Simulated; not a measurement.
# Nudged elastic band run: Cl3FHZr

Input:

```yaml
crystal:
  periodic: [false, false, false]
  atoms:
    - { symbol: Zr, position_ang: [0.002474, 0.0, -0.267744] }
    - { symbol: F, position_ang: [0.006502, 0.0, 1.627079] }
    - { symbol: Cl, position_ang: [2.215175, 0.0, -1.034513] }
    - { symbol: Cl, position_ang: [-1.106198, 1.917743, -1.027408] }
    - { symbol: Cl, position_ang: [-1.106198, -1.917743, -1.027408] }
    - { symbol: H, position_ang: [-0.009155, 0.0, 4.892393] }
magnetization:
  spin_polarized: true
  initial_magnetization: 1
basis:
  gaussian: { orbitals: def2-SVP }
hamiltonian:
  xc: pbe
neb:
  order_check: false
  images: 7
  f_tol: 0.03
  max_iterations: 60
  final_atoms:
    - { symbol: Zr, position_ang: [-0.35454162, -0.00186104, -0.02044724] }
    - { symbol: F, position_ang: [-0.21742631, -0.00374023, 2.22498442] }
    - { symbol: Cl, position_ang: [2.01098199, 0.00743177, 0.77985179] }
    - { symbol: Cl, position_ang: [-1.11530104, 1.98993338, -0.9850074] }
    - { symbol: Cl, position_ang: [-1.12517849, -1.99220484, -0.9804267] }
    - { symbol: H, position_ang: [0.80406547, 0.00044095, 2.14344412] }
  initial_path:
    images:
      - { positions_ang: [[0.002474, 0.0, -0.267744], [0.006502, 0.0, 1.627079], [2.215175, 0.0, -1.034513], [-1.106198, 1.917743, -1.027408], [-1.106198, -1.917743, -1.027408], [-0.009155, 0.0, 4.892393]] }
      - { positions_ang: [[0.00185488, 0.0, -0.20080804], [0.00487851, 0.0, 1.77780921], [2.25547964, 0.0, -0.98568759], [-1.12637511, 1.95238225, -0.98035464], [-1.12637511, -1.95238225, -0.98035464], [-0.00686281, 0.0, 4.53179471]] }
      - { positions_ang: [[0.00123576, 0.0, -0.13387208], [0.00325501, 0.0, 1.92853942], [2.29578428, 0.0, -0.93686218], [-1.14655222, 1.9870215, -0.93330129], [-1.14655222, -1.9870215, -0.93330129], [-0.00457061, 0.0, 4.17119642]] }
      - { positions_ang: [[0.00061664, 0.0, -0.06693612], [0.00163152, 0.0, 2.07926963], [2.33608892, 0.0, -0.88803677], [-1.16672933, 2.02166075, -0.88624793], [-1.16672933, -2.02166075, -0.88624793], [-0.00227842, 0.0, 3.81059813]] }
      - { positions_ang: [[-2.48e-06, 0.0, -1.6e-07], [8.02e-06, 0.0, 2.22999984], [2.37639356, 0.0, -0.83921136], [-1.18690644, 2.0563, -0.83919457], [-1.18690644, -2.0563, -0.83919457], [1.377e-05, 0.0, 3.44999984]] }
      - { positions_ang: [[-0.08863727, -0.00046526, -0.00511193], [-0.05435056, -0.00093506, 2.22874598], [2.28504067, 0.00185794, -0.43444557], [-1.16900509, 2.03970835, -0.87564778], [-1.17147445, -2.04027621, -0.8745026], [0.2010267, 0.00011024, 3.12336091]] }
      - { positions_ang: [[-0.17727205, -0.00093052, -0.0102237], [-0.10870914, -0.00187012, 2.22749213], [2.19368778, 0.00371589, -0.02967979], [-1.15110374, 2.02311669, -0.91210098], [-1.15604246, -2.02425242, -0.90981064], [0.40203962, 0.00022048, 2.79672198]] }
      - { positions_ang: [[-0.26590684, -0.00139578, -0.01533547], [-0.16306773, -0.00280517, 2.22623828], [2.10233488, 0.00557383, 0.375086], [-1.13320239, 2.00652504, -0.94855419], [-1.14061048, -2.00822863, -0.94511867], [0.60305255, 0.00033072, 2.47008305]] }
      - { positions_ang: [[-0.35454162, -0.00186104, -0.02044724], [-0.21742631, -0.00374023, 2.22498442], [2.01098199, 0.00743177, 0.77985179], [-1.11530104, 1.98993338, -0.9850074], [-1.12517849, -1.99220484, -0.9804267], [0.80406547, 0.00044095, 2.14344412]] }
```

Launched with:

```bash
$ dft run input.yaml --threads 4 --pin off --max-ram 5120MiB --backend cpu --events-out ev --progress --plain --runs-dir out
```

Output, in part (warnings, iteration lines, the closing report on the highest movable image, with atoms numbered from 0):

```
NEB end point (image 0): max|allowed force component| = 1.356e-2 eV/Å (the criterion of neb.relax_end_points is 1.000e-2)
NEB end point (image 8): max|allowed force component| = 2.734e-2 eV/Å (the criterion of neb.relax_end_points is 1.000e-2)
NEB iter   1: max|band force component| = 1.368e1 eV/Å  barrier→ = 2.3363 eV  barrier← = 2.0183 eV  Δτ_max = 0.2000 Å  (1204 SCF iters)
NEB iter   2: max|band force component| = 1.717e0 eV/Å  barrier→ = 1.1303 eV  barrier← = 0.8123 eV  Δτ_max = 0.2000 Å  (266 SCF iters)
NEB iter   3: max|band force component| = 6.753e-1 eV/Å  barrier→ = 1.0762 eV  barrier← = 0.7582 eV  Δτ_max = 0.1248 Å  (251 SCF iters)
NEB iter   4: max|band force component| = 8.118e-1 eV/Å  barrier→ = 0.9973 eV  barrier← = 0.6793 eV  Δτ_max = 0.0624 Å  (241 SCF iters)
NEB iter   5: max|band force component| = 9.024e-1 eV/Å  barrier→ = 0.9529 eV  barrier← = 0.6349 eV  Δτ_max = 0.1231 Å  (228 SCF iters)
NEB iter   6: max|band force component| = 9.889e-1 eV/Å  barrier→ = 0.8665 eV  barrier← = 0.5485 eV  Δτ_max = 0.2000 Å  (232 SCF iters)
NEB iter   7: max|band force component| = 4.320e-1 eV/Å  barrier→ = 0.8254 eV  barrier← = 0.5074 eV  CI = image 5  Δτ_max = 0.1944 Å  (241 SCF iters)
NEB iter   8: max|band force component| = 1.813e0 eV/Å  barrier→ = 0.8705 eV  barrier← = 0.5525 eV  CI = image 5  Δτ_max = 0.1005 Å  (236 SCF iters)
NEB iter   9: max|band force component| = 1.705e0 eV/Å  barrier→ = 0.8458 eV  barrier← = 0.5278 eV  CI = image 5  Δτ_max = 0.2000 Å  (229 SCF iters)
NEB iter  10: max|band force component| = 1.392e0 eV/Å  barrier→ = 0.8405 eV  barrier← = 0.5225 eV  CI = image 5  Δτ_max = 0.2000 Å  (230 SCF iters)
NEB iter  11: max|band force component| = 1.213e0 eV/Å  barrier→ = 0.9093 eV  barrier← = 0.5913 eV  CI = image 5  Δτ_max = 0.1976 Å  (231 SCF iters)
NEB iter  12: max|band force component| = 8.807e-1 eV/Å  barrier→ = 0.9804 eV  barrier← = 0.6624 eV  CI = image 5  Δτ_max = 0.1977 Å  (230 SCF iters)
NEB iter  13: max|band force component| = 4.557e-1 eV/Å  barrier→ = 0.9425 eV  barrier← = 0.6245 eV  CI = image 5  Δτ_max = 0.0976 Å  (229 SCF iters)
NEB iter  14: max|band force component| = 3.800e-1 eV/Å  barrier→ = 0.9319 eV  barrier← = 0.6139 eV  CI = image 5  Δτ_max = 0.0316 Å  (218 SCF iters)
NEB iter  15: max|band force component| = 1.504e-1 eV/Å  barrier→ = 0.9317 eV  barrier← = 0.6137 eV  CI = image 5  Δτ_max = 0.1135 Å  (212 SCF iters)
NEB iter  16: max|band force component| = 2.908e-2 eV/Å  barrier→ = 0.9315 eV  barrier← = 0.6135 eV  CI = image 5  Δτ_max = 0.0000 Å  (542 SCF iters)
Total energy: -41555.56170871 eV, -1527.1387254238 hartree
Atom 0 at    -0.281421     0.000754     0.009712 Å, force     0.012955     0.000532    -0.010061 eV/Å
Atom 1 at    -0.278794     0.003124     2.049376 Å, force     0.002456     0.000830     0.022375 eV/Å
Atom 2 at     2.059219    -0.002694     0.246088 Å, force    -0.000573    -0.000252    -0.000784 eV/Å
Atom 3 at    -1.148434     1.973745    -0.914662 Å, force    -0.002918     0.004471     0.000312 eV/Å
Atom 4 at    -1.155349    -1.974688    -0.902064 Å, force    -0.003787    -0.006256    -0.002188 eV/Å
Atom 5 at     0.807379    -0.000241     2.673949 Å, force    -0.008133     0.000675    -0.009653 eV/Å
Dipole moment:    -0.069284     0.000577     0.169726 e Å
```

It converged. A vibrational analysis at the climbing image gives one clearly imaginary mode, 1139i cm⁻¹: a first-order saddle point.

Final band:

| image | path coordinate (Å) | energy (eV) |
| --- | --- | --- |
| 0 | 0.00 | 0.00 |
| 1 | 0.90 | 0.00 |
| 2 | 1.80 | 0.00 |
| 3 | 2.70 | 0.00 |
| 4 | 3.60 | 0.05 |
| 5 | 4.50 | 0.93 |
| 6 | 4.79 | 0.52 |
| 7 | 5.07 | 0.38 |
| 8 | 5.35 | 0.32 |

The run took 6.3 min on 4 threads of Intel(R) Xeon(R) Platinum 8259CL CPU @ 2.50GHz (Skylake/Cascade Lake) (shared host), peak memory 0.32 GiB.
